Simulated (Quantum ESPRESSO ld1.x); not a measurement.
Po XLIV, 41 electrons, occupied as [Kr] 4d5.

Calculated with ld1.x of Quantum ESPRESSO 7.5: Dirac Kohn-Sham, BLYP, spin-unpolarised, spherical densities, point nucleus; open shells are shared between the two j in proportion to 2j + 1.

Energy parts (hartree):
| part | energy |
|---|---|
| total | -21048.51 |
| kinetic | 24952.29 |
| electron-nucleus | -50339.42 |
| Hartree | 4665.48 |
| exchange-correlation | -326.85 |

Orbitals (lengths in bohr, moments of r in powers of bohr; <r^-3> diverges for s and p1/2; r(max) is where P^2 peaks):
orbital  occ.  eigenvalue (hartree)  r(max)  <r^-3>       <r^4>      <r^2>
1s1/2       2              -3495.88  0.0094       -   3.130e-07  0.0003352
2s1/2       2              -690.841   0.055       -  0.00004432   0.005011
2p1/2       2              -666.862   0.041       -  0.00002600   0.003514
2p3/2       4              -576.522   0.048   25490  0.00004313   0.004690
3s1/2       2              -221.742   0.155       -    0.001527    0.03186
3p1/2       2              -211.118   0.144       -    0.001312    0.02884
3p3/2       4              -190.367   0.160    6239    0.001873    0.03476
3d3/2       4              -173.348   0.124    1096    0.001200    0.02630
3d5/2       6              -168.946   0.128   886.4    0.001332    0.02788
4s1/2       2              -98.8403   0.335       -     0.02382     0.1307
4p1/2       2              -94.1787   0.329       -     0.02353     0.1287
4p3/2       4              -87.6871   0.354    2008     0.03081     0.1478
4d3/2       2              -80.3442   0.337   346.3     0.02873     0.1400
4d5/2       3              -78.9880   0.345   276.9     0.03085     0.1453

The highest occupied level is 4d5/2 at -2149.4 eV. Summed over all electrons, <r^2> = 2.395 bohr^2, which gives a Langevin (diamagnetic) susceptibility term of -1.9 x 10^-6 cm^3/mol. The density falls to 0.001 e/bohr^3 at r = 0.97 bohr. For comparison, the ionisation energy in NIST's Atomic Spectra Database is 2177 eV (theoretical). In exact Kohn-Sham theory the highest level is minus the ionisation energy; the functional's error, spin-orbit coupling or QED terms that a run lacks, the filling of open shells and the uncertainty of a tabulated value can all part the two.

Beside tabulated values, note that spin-unpolarised runs miss the spin-polarisation part of the exchange energy of open shells.

Timing: the calculation behind this took 1 s of wall time on one thread (processor not recorded).
